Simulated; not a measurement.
Species: Es3+. Configuration: [Hg] 5f10 6p5.75 7s0.25 (fractional occupations, a model configuration). Method: Dirac Kohn-Sham, PBE, spin-unpolarised, spherical densities, finite nucleus; open shells fill j = l - 1/2 first; Fermi nuclear charge, rms radius 5.85 fm (estimated from 0.836 A^(1/3) + 0.57 fm); computed with a radial shooting solver on a logarithmic mesh with Libxc functionals.

Unscreened Slater integrals over Kohn-Sham orbitals (hartree). Large and small components are both included. Empty in this configuration: 6d3/2.

| integral | value |
|---|---|
| F0(7s1/2,7s1/2) | 0.30273 |
| F0(7s1/2,5f7/2) | 0.37908 |
| G3(7s1/2,5f7/2) | 0.024840 |
| F0(7s1/2,5f5/2) | 0.38016 |
| G3(7s1/2,5f5/2) | 0.023594 |
| F0(7s1/2,6p3/2) | 0.36079 |
| G1(7s1/2,6p3/2) | 0.051111 |
| F0(7s1/2,6d3/2) | 0.33551 |
| G2(7s1/2,6d3/2) | 0.11981 |
| F0(5f7/2,5f7/2) | 0.82240 |
| F2(5f7/2,5f7/2) | 0.40696 |
| F4(5f7/2,5f7/2) | 0.26530 |
| F6(5f7/2,5f7/2) | 0.19465 |
| F0(5f7/2,5f5/2) | 0.83379 |
| F2(5f7/2,5f5/2) | 0.41287 |
| F4(5f7/2,5f5/2) | 0.26932 |
| G2(5f7/2,5f5/2) | 0.41220 |
| G4(5f7/2,5f5/2) | 0.26896 |
| G6(5f7/2,5f5/2) | 0.19743 |
| F0(5f7/2,6p3/2) | 0.62886 |
| F2(5f7/2,6p3/2) | 0.26904 |
| G2(5f7/2,6p3/2) | 0.16689 |
| G4(5f7/2,6p3/2) | 0.12451 |
| F0(5f7/2,6d3/2) | 0.48796 |
| F2(5f7/2,6d3/2) | 0.16310 |
| G3(5f7/2,6d3/2) | 0.070019 |
| G5(5f7/2,6d3/2) | 0.052961 |
| F0(5f5/2,5f5/2) | 0.84564 |
| F2(5f5/2,5f5/2) | 0.41936 |
| F4(5f5/2,5f5/2) | 0.27382 |
| F0(5f5/2,6p3/2) | 0.63332 |
| F2(5f5/2,6p3/2) | 0.26612 |
| G2(5f5/2,6p3/2) | 0.15913 |
| G4(5f5/2,6p3/2) | 0.11963 |
| F0(5f5/2,6d3/2) | 0.48998 |
| F2(5f5/2,6d3/2) | 0.15939 |
| G1(5f5/2,6d3/2) | 0.085227 |
| G3(5f5/2,6d3/2) | 0.065590 |
| F0(6p3/2,6p3/2) | 0.54968 |
| F2(6p3/2,6p3/2) | 0.30151 |
| F0(6p3/2,6d3/2) | 0.45333 |
| F2(6p3/2,6d3/2) | 0.22646 |
| G1(6p3/2,6d3/2) | 0.26395 |
| G3(6p3/2,6d3/2) | 0.16511 |
| F0(6d3/2,6d3/2) | 0.39846 |
| F2(6d3/2,6d3/2) | 0.21386 |

Run time: the run behind this took 0.3 s (wall time) on one thread (processor not recorded).
